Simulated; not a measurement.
C11H11NO3W⁻, that is W(C6H5NMe2)(CO)3 with one electron more. Total charge -1; doublet. Geometry PBE-D4/def2-SVP, that of the neutral singlet; atoms count from 1.

```xyz
27

W    -0.2893    0.3684   -1.4985
C     0.1494    0.2304    0.9587
N     0.3745   -0.8669    1.7537
C    -0.7537   -1.6746    2.1928
C     1.6851   -1.5005    1.7276
C    -1.1897    0.7137    0.7061
C    -1.4055    1.8802   -0.0882
C    -0.3177    2.6107   -0.6516
C     0.9913    2.0700   -0.5024
C     1.2358    0.9061    0.2910
H    -1.4974   -1.0586    2.7359
H    -1.2644   -2.1862    1.3452
H    -0.3902   -2.4457    2.8957
H     1.6891   -2.3472    2.4371
H     2.4786   -0.7951    2.0477
H     1.9424   -1.8903    0.7163
H    -2.0582    0.1962    1.1253
H    -2.4366    2.2286   -0.2422
H    -0.4922    3.5150   -1.2483
H     1.8459    2.5674   -0.9825
H     2.2641    0.5448    0.3893
C    -0.1995   -1.6080   -1.4655
O    -0.1282   -2.7709   -1.3087
C     0.8467    0.3820   -3.1241
O     1.5459    0.4330   -4.0636
C    -1.8433    0.2594   -2.7232
O    -2.7831    0.2382   -3.4239
```

In the def2 sets W takes a core potential; there is no spin–orbit coupling. Single mean-field runs in def2-TZVP are fitted with def2-universal-jkfit. The highest occupied level of the charge -1 doublet lies above zero (up to 1.33 eV). By energy differences its removal costs 0.12 eV (vertical, to the charge 0 singlet, at PBE0-D4/def2-TZVP); self-interaction error and the lack of diffuse functions both raise the level.

**Question.** Estimate the Mulliken populations from the PBE0/def2-TZVP orbitals of the program.

**Answer.** 
```json
{"atom": "W1", "charge (e)": "0.32", "spin (α − β)": "-0.08", "d electrons": "4.60"}
{"atom": "C2", "charge (e)": "0.01", "spin (α − β)": "-0.03", "d electrons": "–"}
{"atom": "N3", "charge (e)": "-0.01", "spin (α − β)": "0.00", "d electrons": "–"}
{"atom": "C4", "charge (e)": "-0.32", "spin (α − β)": "0.00", "d electrons": "–"}
{"atom": "C5", "charge (e)": "-0.32", "spin (α − β)": "0.00", "d electrons": "–"}
{"atom": "C6", "charge (e)": "-0.22", "spin (α − β)": "0.22", "d electrons": "–"}
{"atom": "C7", "charge (e)": "-0.29", "spin (α − β)": "0.27", "d electrons": "–"}
{"atom": "C8", "charge (e)": "-0.11", "spin (α − β)": "-0.06", "d electrons": "–"}
{"atom": "C9", "charge (e)": "-0.29", "spin (α − β)": "0.26", "d electrons": "–"}
{"atom": "C10", "charge (e)": "-0.22", "spin (α − β)": "0.23", "d electrons": "–"}
{"atom": "H11", "charge (e)": "0.12", "spin (α − β)": "0.00", "d electrons": "–"}
{"atom": "H12", "charge (e)": "0.16", "spin (α − β)": "0.00", "d electrons": "–"}
{"atom": "H13", "charge (e)": "0.10", "spin (α − β)": "0.00", "d electrons": "–"}
{"atom": "H14", "charge (e)": "0.10", "spin (α − β)": "0.00", "d electrons": "–"}
{"atom": "H15", "charge (e)": "0.12", "spin (α − β)": "0.00", "d electrons": "–"}
{"atom": "H16", "charge (e)": "0.16", "spin (α − β)": "0.00", "d electrons": "–"}
{"atom": "H17", "charge (e)": "0.09", "spin (α − β)": "-0.02", "d electrons": "–"}
{"atom": "H18", "charge (e)": "0.08", "spin (α − β)": "-0.02", "d electrons": "–"}
{"atom": "H19", "charge (e)": "0.08", "spin (α − β)": "0.00", "d electrons": "–"}
{"atom": "H20", "charge (e)": "0.08", "spin (α − β)": "-0.02", "d electrons": "–"}
{"atom": "H21", "charge (e)": "0.09", "spin (α − β)": "-0.02", "d electrons": "–"}
{"atom": "C22", "charge (e)": "0.00", "spin (α − β)": "0.14", "d electrons": "–"}
{"atom": "O23", "charge (e)": "-0.28", "spin (α − β)": "0.06", "d electrons": "–"}
{"atom": "C24", "charge (e)": "0.03", "spin (α − β)": "0.03", "d electrons": "–"}
{"atom": "O25", "charge (e)": "-0.26", "spin (α − β)": "0.02", "d electrons": "–"}
{"atom": "C26", "charge (e)": "0.03", "spin (α − β)": "0.01", "d electrons": "–"}
{"atom": "O27", "charge (e)": "-0.26", "spin (α − β)": "0.01", "d electrons": "–"}
```
Mulliken values and Mayer orders depend strongly on the basis.

**Question.** Where does the spin sit?

**Answer.** Summed by element: W -0.08, C 1.07, N 0.00, H -0.07, O 0.08, of 1 unpaired in all. Largest on single atoms: C7 0.27, C9 0.26, C10 0.23.

**Question.** And the Mayer bond orders between bonded heavy atoms (over 0.3)?

**Answer.** W1–C7 0.37 (2.35 Å); W1–C8 0.32 (2.40 Å); W1–C9 0.37 (2.35 Å); W1–C22 1.39 (1.98 Å); W1–C24 1.32 (1.98 Å); W1–C26 1.33 (1.98 Å); C2–N3 1.24 (1.37 Å); C2–C6 1.21 (1.45 Å); C2–C10 1.22 (1.44 Å); N3–C4 0.98 (1.46 Å); N3–C5 0.98 (1.46 Å); C6–C7 1.10 (1.43 Å); C7–C8 1.26 (1.43 Å); C8–C9 1.28 (1.42 Å); C9–C10 1.09 (1.43 Å); C22–O23 2.03 (1.18 Å); C24–O25 2.08 (1.17 Å); C26–O27 2.08 (1.17 Å).
